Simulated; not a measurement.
Results of a calculation; reference values are marked as such.
Mean orbital radii <r> (bohr) of the nobelium ion No16+, [Hg] 5f6, at several levels of relativity; Dirac values are averaged over j with weights 2j + 1. Spin-unpolarised spherical Kohn-Sham, PBE, point nucleus unless stated (finite: rms radius 5.8989 fm), a radial shooting solver on a logarithmic mesh with Libxc functionals. A level marked "c x" has the speed of light scaled by that factor and shares open shells by 2j + 1; other Dirac levels either fill j = l - 1/2 first or share by 2j + 1.

| shell | non-rel. | Dirac, 2j+1 shares | Dirac, c x 1.5 | Dirac, c x 2 | change of magnitude, last against first (%) |
|---|---|---|---|---|---|
| 3s | 0.1525 | 0.1251 | 0.1414 | 0.1464 | -3.99 |
| 3p | 0.1443 | 0.1308 | 0.1386 | 0.1411 | -2.18 |
| 3d | 0.1245 | 0.1216 | 0.1231 | 0.1237 | -0.62 |
| 4s | 0.3192 | 0.2693 | 0.2991 | 0.3082 | -3.44 |
| 4p | 0.3169 | 0.2925 | 0.3066 | 0.3112 | -1.79 |
| 4d | 0.3094 | 0.3053 | 0.3074 | 0.3082 | -0.39 |
| 4f | 0.2896 | 0.2942 | 0.2912 | 0.2904 | +0.31 |
| 5s | 0.6303 | 0.5409 | 0.5945 | 0.6107 | -3.10 |
| 5p | 0.6475 | 0.6056 | 0.6299 | 0.6378 | -1.50 |
| 5d | 0.6880 | 0.6869 | 0.6868 | 0.6872 | -0.11 |
| 5f | 0.7822 | 0.8075 | 0.7922 | 0.7877 | +0.69 |
| 6s | 1.182 | 1.038 | 1.125 | 1.151 | -2.58 |

Cost: 4 timed runs behind this needed 0.12 to 0.18 s of wall time each, on one thread (processor not recorded).
